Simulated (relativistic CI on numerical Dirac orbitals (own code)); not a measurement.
# Am: what numerical and physical settings do to a radial Dirac CI calculation

Reference input:

```
atom Am  Z=95  charge=0  electrons=95
nucleus A=243  rms_radius_fm=5.9048
hamiltonian dirac-coulomb  breit=on  qed=on  c_scale=1
orbitals kli  potential=per-configuration
slater_scale 1
correlation none
mixing on
grid step=0.0125 r_max=323.6
scf mixing=0.4 start=green max_iterations=150 tolerance=2e-08 node_fill=0.05
configurations
  [Rn] 5f7 7s2
end
```

Computed lowest total energy -30409.69674 Ha, first excitation 21212.5 cm⁻¹, 29 SCF steps. Runs with settings changed; * marks those that are bad on purpose (the QED terms keep the true α when c is scaled):

| Changed | Outcome | Lowest level | ΔE (Ha) | First excitation (cm⁻¹) | SCF steps | Message |
| --- | --- | --- | --- | --- | --- | --- |
| iteration limit 30, node fill of the KLI weights 0.01, grid step 0.008 | not converged |  |  |  | 30 | SCF of 1s2 2s2 2p6 3s2 3p6 3d10 4s2 4p6 4d10 4f14 5s2 5p6 5d10 5f7 6s2 6p6 7s2 did not converge |
| QED terms off | converged | 5f7 8S°_7/2 | -30 | 21239.9 | 29 |  |
| speed of light × 2 | converged | 5f7 8S°_7/2 | 2180 | 28240.2 | 12 |  |
| start potential previous, node fill of the KLI weights 0 | converged | 5f7 8S°_7/2 | 0.0175 | 21621.6 | 33 |  |
| SCF mixing 1.3 * | converged | 5f7 8S°_7/2 | 1.87e-08 | 21212.5 | 38 |  |
| configuration list: overfill * | refused |  |  |  | 0 | configuration [Xe] 4f14 5d10 5f7 6s2 7s3: a shell holds more than 4l+2 electrons |

With so few configurations and no correlation, terms lie too far apart (by 10 to 50 % near neutrality), their order can be wrong, and levels of other configurations are missing.
